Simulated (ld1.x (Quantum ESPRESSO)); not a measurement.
# Configuration tests for rubidium (PAW)

| Property | Result |
| --- | --- |
| Element | rubidium |
| Generator | ld1.x (Quantum ESPRESSO) 7.5 |
| Type | PAW |
| Functional | PBE |
| Relativity | scalar-relativistic |
| Frozen core | [Ar] 3d10 |
| Valence charge | 9 |
| Reference configuration | 4s2 4p6 4d1 5s0 5p0 |
| Partial waves | 4s (bound): rcut 2.65, rcutus 3.05 bohr; 5s (bound, empty): rcut 2.65, rcutus 3.05 bohr; 4p (bound): rcut 2.35, rcutus 2.90 bohr; 5p (bound, empty): rcut 2.35, rcutus 2.90 bohr; 4d (bound): rcut 4.20, rcutus 4.70 bohr; 4d channel at 0.7 Ry: rcut 4.20, rcutus 4.70 bohr |
| Local potential | all-electron potential smoothed inside 3.20 bohr (lloc = -1) |
| Core correction | Bessel-smoothed model core inside 2.75 bohr |
| Augmentation charge | BESSEL, radius 2.15 bohr |

Energies are relative to the spin-unpolarised reference configuration 4s2 4p6 4d1 5s0 5p0; without spin polarisation the order of configurations can differ from experiment. Not all tests gave a result: test run stopped at test 4 of 7 (negative rho).

| valence configuration | charge | ΔE all-electron (eV) | error AE − PS (meV) |
| --- | --- | --- | --- |
| 4s2 4p6 4d0 5s1 5p0 | 0 | -2.240 | +2.2 |
| 4s2 4p6 4d0 5s0 5p0 | +1 | 1.914 | +0.7 |
| 4s2 4p6 4d0 5s0.5 5p0 | +0.5 | -0.662 | +0.7 |

Levels in the configuration 4s2 4p6 4d0 5s1 5p0:

```json
{"level": "4s", "all-electron (eV)": "-31.893", "pseudo (eV)": "-31.904"}
{"level": "4p", "all-electron (eV)": "-15.964", "pseudo (eV)": "-15.970"}
{"level": "5s", "all-electron (eV)": "-2.231", "pseudo (eV)": "-2.235"}
```

Run time: the calculation behind this needed 2.1 s of wall time on one thread (processor not recorded).
